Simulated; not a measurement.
# Molecular dynamics of Cl₂GaH₃

Input file:

```yaml
crystal:
  periodic: [false, false, false]
  atoms:
    - { symbol: Ga, position_ang: [-0.019978, -0.403642, -0.109516] }
    - { symbol: Cl, position_ang: [-0.128377, 0.058273, 2.311285] }
    - { symbol: H, position_ang: [1.358575, 0.065553, -0.632998] }
    - { symbol: Cl, position_ang: [-1.88748, 0.1867, -0.940791] }
    - { symbol: H, position_ang: [-0.160081, -1.908256, 0.593767] }
    - { symbol: H, position_ang: [-0.186159, -1.253427, 1.616653] }
basis:
  gaussian: { orbitals: def2-SVP }
hamiltonian:
  xc: lda
md:
  timestep: 0.5
  n_steps: 200
  ensemble: nve
  temperature: 100.0
  initial_velocities: maxwell_boltzmann
  seed: 6407
```

Command:

```bash
$ dft run input.yaml --threads 1 --pin off --max-ram 2048MiB --backend cpu --events-out ev --progress --plain --runs-dir out
```

It starts at the highest image of a converged band, a first-order saddle point between two minima.

Output, in part (one step line in 3, the closing report, with atoms numbered from 0):

```
md step     0: t =     0.00 fs  T =   100.0 K  F+E_penalty+E_count = -77294.34056795 eV  E_kin = 0.051704 eV  conserved = -77294.28886395 eV  (24 SCF iters)
md step     3: t =     1.50 fs  T =    90.9 K  F+E_penalty+E_count = -77294.33580903 eV  E_kin = 0.046976 eV  conserved = -77294.28883304 eV  (29 SCF iters)
md step     6: t =     3.00 fs  T =    69.8 K  F+E_penalty+E_count = -77294.32488260 eV  E_kin = 0.036103 eV  conserved = -77294.28877958 eV  (29 SCF iters)
md step     9: t =     4.50 fs  T =    50.6 K  F+E_penalty+E_count = -77294.31488343 eV  E_kin = 0.026141 eV  conserved = -77294.28874249 eV  (21 SCF iters)
md step    12: t =     6.00 fs  T =    42.8 K  F+E_penalty+E_count = -77294.31086667 eV  E_kin = 0.022124 eV  conserved = -77294.28874252 eV  (21 SCF iters)
md step    15: t =     7.50 fs  T =    46.7 K  F+E_penalty+E_count = -77294.31289880 eV  E_kin = 0.024124 eV  conserved = -77294.28877460 eV  (29 SCF iters)
md step    18: t =     9.00 fs  T =    54.0 K  F+E_penalty+E_count = -77294.31671808 eV  E_kin = 0.027905 eV  conserved = -77294.28881315 eV  (25 SCF iters)
md step    21: t =    10.50 fs  T =    55.1 K  F+E_penalty+E_count = -77294.31730928 eV  E_kin = 0.028485 eV  conserved = -77294.28882468 eV  (28 SCF iters)
md step    24: t =    12.00 fs  T =    47.5 K  F+E_penalty+E_count = -77294.31335757 eV  E_kin = 0.024564 eV  conserved = -77294.28879403 eV  (28 SCF iters)
md step    27: t =    13.50 fs  T =    39.1 K  F+E_penalty+E_count = -77294.30897404 eV  E_kin = 0.020222 eV  conserved = -77294.28875214 eV  (28 SCF iters)
md step    30: t =    15.00 fs  T =    40.4 K  F+E_penalty+E_count = -77294.30963703 eV  E_kin = 0.020887 eV  conserved = -77294.28875010 eV  (28 SCF iters)
md step    33: t =    16.50 fs  T =    51.9 K  F+E_penalty+E_count = -77294.31563875 eV  E_kin = 0.026846 eV  conserved = -77294.28879235 eV  (28 SCF iters)
md step    36: t =    18.00 fs  T =    63.5 K  F+E_penalty+E_count = -77294.32165634 eV  E_kin = 0.032831 eV  conserved = -77294.28882522 eV  (25 SCF iters)
md step    39: t =    19.50 fs  T =    67.0 K  F+E_penalty+E_count = -77294.32345211 eV  E_kin = 0.034638 eV  conserved = -77294.28881441 eV  (28 SCF iters)
md step    42: t =    21.00 fs  T =    64.4 K  F+E_penalty+E_count = -77294.32208273 eV  E_kin = 0.033295 eV  conserved = -77294.28878770 eV  (28 SCF iters)
md step    45: t =    22.50 fs  T =    62.0 K  F+E_penalty+E_count = -77294.32083597 eV  E_kin = 0.032058 eV  conserved = -77294.28877774 eV  (28 SCF iters)
md step    48: t =    24.00 fs  T =    62.5 K  F+E_penalty+E_count = -77294.32110741 eV  E_kin = 0.032326 eV  conserved = -77294.28878182 eV  (28 SCF iters)
md step    51: t =    25.50 fs  T =    65.2 K  F+E_penalty+E_count = -77294.32246830 eV  E_kin = 0.033685 eV  conserved = -77294.28878299 eV  (28 SCF iters)
md step    54: t =    27.00 fs  T =    69.5 K  F+E_penalty+E_count = -77294.32472404 eV  E_kin = 0.035947 eV  conserved = -77294.28877722 eV  (25 SCF iters)
md step    57: t =    28.50 fs  T =    76.9 K  F+E_penalty+E_count = -77294.32855634 eV  E_kin = 0.039784 eV  conserved = -77294.28877229 eV  (29 SCF iters)
md step    60: t =    30.00 fs  T =    88.7 K  F+E_penalty+E_count = -77294.33462332 eV  E_kin = 0.045847 eV  conserved = -77294.28877617 eV  (28 SCF iters)
md step    63: t =    31.50 fs  T =   103.7 K  F+E_penalty+E_count = -77294.34238661 eV  E_kin = 0.053592 eV  conserved = -77294.28879478 eV  (28 SCF iters)
md step    66: t =    33.00 fs  T =   117.1 K  F+E_penalty+E_count = -77294.34937749 eV  E_kin = 0.060552 eV  conserved = -77294.28882527 eV  (28 SCF iters)
md step    69: t =    34.50 fs  T =   121.5 K  F+E_penalty+E_count = -77294.35168204 eV  E_kin = 0.062835 eV  conserved = -77294.28884721 eV  (28 SCF iters)
md step    72: t =    36.00 fs  T =   112.9 K  F+E_penalty+E_count = -77294.34720952 eV  E_kin = 0.058391 eV  conserved = -77294.28881819 eV  (25 SCF iters)
md step    75: t =    37.50 fs  T =   100.3 K  F+E_penalty+E_count = -77294.34060180 eV  E_kin = 0.051854 eV  conserved = -77294.28874801 eV  (28 SCF iters)
md step    78: t =    39.00 fs  T =   100.8 K  F+E_penalty+E_count = -77294.34083952 eV  E_kin = 0.052099 eV  conserved = -77294.28874019 eV  (28 SCF iters)
md step    81: t =    40.50 fs  T =   115.7 K  F+E_penalty+E_count = -77294.34866604 eV  E_kin = 0.059844 eV  conserved = -77294.28882192 eV  (28 SCF iters)
md step    84: t =    42.00 fs  T =   125.7 K  F+E_penalty+E_count = -77294.35385370 eV  E_kin = 0.064980 eV  conserved = -77294.28887351 eV  (28 SCF iters)
md step    87: t =    43.50 fs  T =   117.7 K  F+E_penalty+E_count = -77294.34966086 eV  E_kin = 0.060830 eV  conserved = -77294.28883107 eV  (28 SCF iters)
md step    90: t =    45.00 fs  T =   101.6 K  F+E_penalty+E_count = -77294.34129412 eV  E_kin = 0.052544 eV  conserved = -77294.28875041 eV  (25 SCF iters)
md step    93: t =    46.50 fs  T =    98.0 K  F+E_penalty+E_count = -77294.33939484 eV  E_kin = 0.050687 eV  conserved = -77294.28870792 eV  (28 SCF iters)
md step    96: t =    48.00 fs  T =   117.4 K  F+E_penalty+E_count = -77294.34945063 eV  E_kin = 0.060697 eV  conserved = -77294.28875383 eV  (27 SCF iters)
md step    99: t =    49.50 fs  T =   147.3 K  F+E_penalty+E_count = -77294.36505585 eV  E_kin = 0.076178 eV  conserved = -77294.28887741 eV  (26 SCF iters)
md step   102: t =    51.00 fs  T =   158.5 K  F+E_penalty+E_count = -77294.37088869 eV  E_kin = 0.081953 eV  conserved = -77294.28893582 eV  (24 SCF iters)
md step   105: t =    52.50 fs  T =   142.1 K  F+E_penalty+E_count = -77294.36226775 eV  E_kin = 0.073491 eV  conserved = -77294.28877685 eV  (24 SCF iters)
md step   108: t =    54.00 fs  T =   136.9 K  F+E_penalty+E_count = -77294.35945632 eV  E_kin = 0.070777 eV  conserved = -77294.28867906 eV  (24 SCF iters)
md step   111: t =    55.50 fs  T =   163.3 K  F+E_penalty+E_count = -77294.37330169 eV  E_kin = 0.084429 eV  conserved = -77294.28887242 eV  (25 SCF iters)
md step   114: t =    57.00 fs  T =   179.3 K  F+E_penalty+E_count = -77294.38164404 eV  E_kin = 0.092686 eV  conserved = -77294.28895781 eV  (25 SCF iters)
md step   117: t =    58.50 fs  T =   163.5 K  F+E_penalty+E_count = -77294.37336208 eV  E_kin = 0.084546 eV  conserved = -77294.28881607 eV  (25 SCF iters)
md step   120: t =    60.00 fs  T =   148.3 K  F+E_penalty+E_count = -77294.36540752 eV  E_kin = 0.076701 eV  conserved = -77294.28870682 eV  (25 SCF iters)
md step   123: t =    61.50 fs  T =   160.3 K  F+E_penalty+E_count = -77294.37169060 eV  E_kin = 0.082902 eV  conserved = -77294.28878832 eV  (24 SCF iters)
md step   126: t =    63.00 fs  T =   179.1 K  F+E_penalty+E_count = -77294.38158396 eV  E_kin = 0.092622 eV  conserved = -77294.28896218 eV  (24 SCF iters)
md step   129: t =    64.50 fs  T =   166.6 K  F+E_penalty+E_count = -77294.37502967 eV  E_kin = 0.086140 eV  conserved = -77294.28888969 eV  (24 SCF iters)
md step   132: t =    66.00 fs  T =   143.6 K  F+E_penalty+E_count = -77294.36288346 eV  E_kin = 0.074242 eV  conserved = -77294.28864195 eV  (24 SCF iters)
md step   135: t =    67.50 fs  T =   161.7 K  F+E_penalty+E_count = -77294.37240294 eV  E_kin = 0.083590 eV  conserved = -77294.28881321 eV  (25 SCF iters)
md step   138: t =    69.00 fs  T =   184.7 K  F+E_penalty+E_count = -77294.38450529 eV  E_kin = 0.095477 eV  conserved = -77294.28902827 eV  (25 SCF iters)
md step   141: t =    70.50 fs  T =   164.3 K  F+E_penalty+E_count = -77294.37381743 eV  E_kin = 0.084962 eV  conserved = -77294.28885522 eV  (25 SCF iters)
md step   144: t =    72.00 fs  T =   138.0 K  F+E_penalty+E_count = -77294.36002037 eV  E_kin = 0.071361 eV  conserved = -77294.28865960 eV  (24 SCF iters)
md step   147: t =    73.50 fs  T =   152.4 K  F+E_penalty+E_count = -77294.36755092 eV  E_kin = 0.078796 eV  conserved = -77294.28875480 eV  (24 SCF iters)
md step   150: t =    75.00 fs  T =   184.4 K  F+E_penalty+E_count = -77294.38435221 eV  E_kin = 0.095354 eV  conserved = -77294.28899809 eV  (25 SCF iters)
md step   153: t =    76.50 fs  T =   180.0 K  F+E_penalty+E_count = -77294.38198843 eV  E_kin = 0.093073 eV  conserved = -77294.28891511 eV  (25 SCF iters)
md step   156: t =    78.00 fs  T =   159.7 K  F+E_penalty+E_count = -77294.37122423 eV  E_kin = 0.082566 eV  conserved = -77294.28865791 eV  (25 SCF iters)
md step   159: t =    79.50 fs  T =   175.7 K  F+E_penalty+E_count = -77294.37968415 eV  E_kin = 0.090822 eV  conserved = -77294.28886171 eV  (25 SCF iters)
md step   162: t =    81.00 fs  T =   187.3 K  F+E_penalty+E_count = -77294.38584262 eV  E_kin = 0.096840 eV  conserved = -77294.28900286 eV  (25 SCF iters)
md step   165: t =    82.50 fs  T =   162.2 K  F+E_penalty+E_count = -77294.37267740 eV  E_kin = 0.083887 eV  conserved = -77294.28879018 eV  (25 SCF iters)
md step   168: t =    84.00 fs  T =   146.7 K  F+E_penalty+E_count = -77294.36452108 eV  E_kin = 0.075851 eV  conserved = -77294.28866996 eV  (24 SCF iters)
md step   171: t =    85.50 fs  T =   169.1 K  F+E_penalty+E_count = -77294.37628365 eV  E_kin = 0.087434 eV  conserved = -77294.28884948 eV  (24 SCF iters)
md step   174: t =    87.00 fs  T =   186.5 K  F+E_penalty+E_count = -77294.38548542 eV  E_kin = 0.096436 eV  conserved = -77294.28904936 eV  (24 SCF iters)
md step   177: t =    88.50 fs  T =   156.6 K  F+E_penalty+E_count = -77294.36980996 eV  E_kin = 0.080979 eV  conserved = -77294.28883084 eV  (24 SCF iters)
md step   180: t =    90.00 fs  T =   129.9 K  F+E_penalty+E_count = -77294.35576964 eV  E_kin = 0.067151 eV  conserved = -77294.28861903 eV  (24 SCF iters)
md step   183: t =    91.50 fs  T =   150.2 K  F+E_penalty+E_count = -77294.36654894 eV  E_kin = 0.077638 eV  conserved = -77294.28891092 eV  (25 SCF iters)
md step   186: t =    93.00 fs  T =   157.3 K  F+E_penalty+E_count = -77294.37032567 eV  E_kin = 0.081327 eV  conserved = -77294.28899866 eV  (25 SCF iters)
md step   189: t =    94.50 fs  T =   127.4 K  F+E_penalty+E_count = -77294.35464034 eV  E_kin = 0.065868 eV  conserved = -77294.28877199 eV  (25 SCF iters)
md step   192: t =    96.00 fs  T =   110.3 K  F+E_penalty+E_count = -77294.34570288 eV  E_kin = 0.057015 eV  conserved = -77294.28868823 eV  (25 SCF iters)
md step   195: t =    97.50 fs  T =   125.8 K  F+E_penalty+E_count = -77294.35394621 eV  E_kin = 0.065068 eV  conserved = -77294.28887842 eV  (25 SCF iters)
md step   198: t =    99.00 fs  T =   130.2 K  F+E_penalty+E_count = -77294.35634012 eV  E_kin = 0.067338 eV  conserved = -77294.28900217 eV  (23 SCF iters)
md step   200: t =   100.00 fs  T =   111.5 K  F+E_penalty+E_count = -77294.34648719 eV  E_kin = 0.057639 eV  conserved = -77294.28884792 eV  (24 SCF iters)
Total energy: -77294.34652131 eV, -2840.5148426683 hartree
Atom 0 at    -0.017636    -0.439657    -0.218053 Å, force     0.233251    -0.559736     0.294292 eV/Å
Atom 1 at    -0.113374     0.094367     2.525308 Å, force     0.002998     0.756240    -0.453548 eV/Å
Atom 2 at     1.172754     0.564813    -0.291893 Å, force    -0.042876     0.067143    -0.050726 eV/Å
Atom 3 at    -1.908495     0.204943    -0.976156 Å, force    -0.134443     0.117268     0.012877 eV/Å
Atom 4 at     0.043223    -2.012123     0.037342 Å, force    -0.002040     0.370079    -0.026642 eV/Å
Atom 5 at    -0.154194    -1.068676     3.056283 Å, force    -0.056890    -0.750993     0.223748 eV/Å
Dipole moment:     0.272754    -0.257437     0.651430 e Å
```

The run went to its last step. The conserved energy stayed within 0.041 meV per atom of its start (net change 0.0027 meV per atom), so the integration is sound. The kinetic energy rose, since the run started high on the potential surface and went downhill. A run of 0.1 ps of so small a system gives no equilibrium averages. The orbitals stay closed-shell, which can raise the energy where a bond breaks towards radicals; this wasn't checked here.

Between its relaxed ends the band would form Ga1–H5, Cl2–H6 and break H5–H6. These pairs go: Ga1–H5 1.67 → 1.59 Å, Cl2–H6 1.49 → 1.28 Å, H5–H6 1.21 → 3.17 Å. In the last frame they stand as after the step (other bonds may differ from the relaxed reactants and products). It ends as one piece, Cl2GaH3. Pairs count as bonded within 1.25 times the sum of covalent radii (0.12 Å more for H–H).

Last frame:

```xyz
6
Properties=species:S:1:pos:R:3
Ga -0.018 -0.440 -0.218
Cl -0.113 0.094 2.525
H 1.173 0.565 -0.292
Cl -1.909 0.205 -0.976
H 0.043 -2.012 0.037
H -0.154 -1.069 3.056
```

Run time: 5 min on 1 thread of Arm Neoverse V1 (shared host), peak memory 0.11 GiB.
